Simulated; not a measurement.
C₂H₆AsCu⁻, that is Cu(AsH3)(vinyl) with one electron more. Total charge -1; doublet. Geometry PBE0-D4/def2-SVP, that of the neutral singlet; atoms count from 1.

Cartesian coordinates in Å:
```
Cu 0.084 0.341 0.085
As -1.571 1.531 1.195
H -2.879 1.843 0.504
H -1.300 2.928 1.704
H -2.170 0.988 2.473
C 1.444 -0.631 -0.829
C 1.355 -1.909 -1.235
H 2.404 -0.142 -1.068
H 0.460 -2.524 -1.069
H 2.173 -2.425 -1.760
```

The highest occupied level of the charge -1 doublet lies above zero (up to 1.77 eV). By energy differences it is unbound by 0.47 eV (vertical, to the charge 0 singlet, at PBE0-D4/def2-TZVPD) and held by the finite basis.

(1) Estimate the Mulliken populations from the PBE0/def2-TZVPD orbitals of the program.

(2) Where does the spin sit?

(3) And the Mayer bond orders between bonded heavy atoms (over 0.3)?

## Answers

(1) 
| atom | charge (e) | spin (α − β) | d electrons |
| --- | --- | --- | --- |
| Cu1 | -1.27 | 0.55 | 9.70 |
| As2 | -0.69 | 0.48 | – |
| H3 | 0.33 | -0.11 | – |
| H4 | 0.33 | 0.02 | – |
| H5 | 0.34 | -0.11 | – |
| C6 | -0.36 | 0.22 | – |
| C7 | -0.37 | 0.04 | – |
| H8 | 0.26 | -0.02 | – |
| H9 | 0.25 | -0.07 | – |
| H10 | 0.18 | -0.01 | – |
Mulliken values and Mayer orders depend strongly on the basis. With diffuse functions, as here, like atoms can get unlike values, and bond orders can come out too low or too high.

(2) Summed by element: Cu 0.55, As 0.48, H -0.29, C 0.26, of 1 unpaired in all. Largest on single atoms: Cu1 0.55, As2 0.48, C6 0.22.

(3) Cu1–As2 1.06 (2.32 Å); Cu1–C6 1.20 (1.90 Å); C6–C7 1.76 (1.34 Å). Values over 0.3 also appear between atoms too far apart for a bond (As2–C6 0.30 at 4.23 Å); they arise where an orbital or an unpaired electron spreads over both atoms.
